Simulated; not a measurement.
All-electron atom: Tl2+ in [Xe] 4f14 5d9.5 6s1 7s0.5 (fractional occupations, a model configuration). All-electron calculation, scalar-relativistic Kohn-Sham, PBE, spin-polarised, spherical densities, point nucleus; open shells are filled with parallel spins first (spin-orbit coupling, left out, can overturn this in heavy ions). Program: a radial shooting solver on a logarithmic mesh with Libxc functionals.

Normalised radial functions P(r) = r R(r), r in bohr:

r	4f down	6s down
0.003618	0.0000	0.0733
0.004983	0.0000	0.0817
0.006862	0.0000	0.0846
0.009526	0.0001	0.0768
0.01312	0.0004	0.0530
0.01807	0.0014	0.0090
0.02488	0.0042	-0.0516
0.03426	0.0124	-0.1101
0.04756	0.0356	-0.1281
0.06549	0.0924	-0.0632
0.09019	0.2180	0.0762
0.1242	0.4557	0.1826
0.1711	0.8199	0.1031
0.2375	1.2388	-0.1512
0.327	1.4931	-0.2558
0.4503	1.4129	0.0141
0.6202	1.0279	0.3662
0.854	0.5589	0.2918
1.176	0.2156	-0.2308
1.633	0.0526	-0.7129
2.248	0.0078	-0.7518
3.096	0.0006	-0.4581
4.264	0.0000	-0.1595
5.872	0.0000	-0.0275
8.152	0.0000	-0.0017
11.23	0.0000	0.0000
15.46	0.0000	0.0000

4f down: eigenvalue -136.65 eV, 0 radial nodes, <r> = 0.467 bohr, 90 % of the charge inside 0.745 bohr. 6s down (empty): eigenvalue -27.349 eV, 5 radial nodes at r = 0.0190, 0.0766, 0.197, 0.445, 1.04 bohr, <r> = 2.21 bohr, 90 % of the charge inside 3.19 bohr.

The calculation behind this took 0.49 s of wall time on one thread (processor not recorded).
